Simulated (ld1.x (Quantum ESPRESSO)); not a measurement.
Building the TM potential for holmium (Ho) (PBEsol, fully relativistic).

The input file (ld1.x (Quantum ESPRESSO) 7.5):

```
&input
   title='Ho', zed=67., rel=2, dft='PBESOL', iswitch=3,
   config='[Xe] 4f11 5d0 6s2 6p0', rel_dist='average',
   nld=7, rlderiv=3.85, eminld=-6.0, emaxld=5.0, deld=0.02
 /
 &inputp
   pseudotype=2, tm=.true., lloc=0,
   nlcc=.true., rcore=0.80,
   file_pseudopw='Ho.UPF', file_wfcaegen='ae.wfc', file_wfcncgen='nc.wfc', file_beta='beta', file_chi='chi'
 /
4
5P  2  1   6.00   0.00  2.15  2.15  0.0
5D  3  2   0.00   0.00  3.55  3.55  0.0
4F  4  3  11.00   0.00  1.35  1.35  0.0
5S  1  0   2.00   0.00  1.95  1.95  0.0
 &test
   configts(1)='4f11 5s2 5p6 5d0 6s2 6p0'
 /
```

Command:

```bash
ld1.x < Ho.in > Ho.out
```

Resulting log (shortened: banner, matrices, multipoles, cross overlaps and the repeated all-electron block are left out):

```
[... start of the log left out ...]
      Wfc   5P  rcut= 2.160  Using Troullier-Martins method

      Wfc   5D  rcut= 3.562  Using Troullier-Martins method

      Wfc   5D  rcut= 3.562  Using Troullier-Martins method

      Wfc   4F  rcut= 1.344  Using Troullier-Martins method

      Wfc   4F  rcut= 1.344  Using Troullier-Martins method

     ------------------- End of pseudopotential generation -------------------

     Computing logarithmic derivative in   3.86351

       Warning: n=4, l=3 expected 0 nodes, found 1
       Setting wfc to zero for this iteration
       (This warning will only be printed once per wavefunction)

       Warning: n=1, l=0 expected 0 nodes, found 1
       Setting wfc to zero for this iteration
       (This warning will only be printed once per wavefunction)

       Warning: n=2, l=1 expected 0 nodes, found 1
       Setting wfc to zero for this iteration
       (This warning will only be printed once per wavefunction)

       Warning: n=2, l=0 expected 1 nodes, found 0
       Setting wfc to zero for this iteration
       (This warning will only be printed once per wavefunction)

 %%%%%%%%%%%%%%%%%%%%%%%%%%%%%%%%%%%%%%%%%%%%%%%%%%%%%%%%%%%%%%%%%%%%%%%%%%%%%%
     Error in routine run_pseudo (1):
     Errors in PS-KS equation
 %%%%%%%%%%%%%%%%%%%%%%%%%%%%%%%%%%%%%%%%%%%%%%%%%%%%%%%%%%%%%%%%%%%%%%%%%%%%%%

     stopping ...
```

The run stopped because the pseudo-atom solver did not find the valence states with the expected number of nodes, which is the usual sign of a ghost state.

The run took about 0.75 s on one core of a shared server CPU.
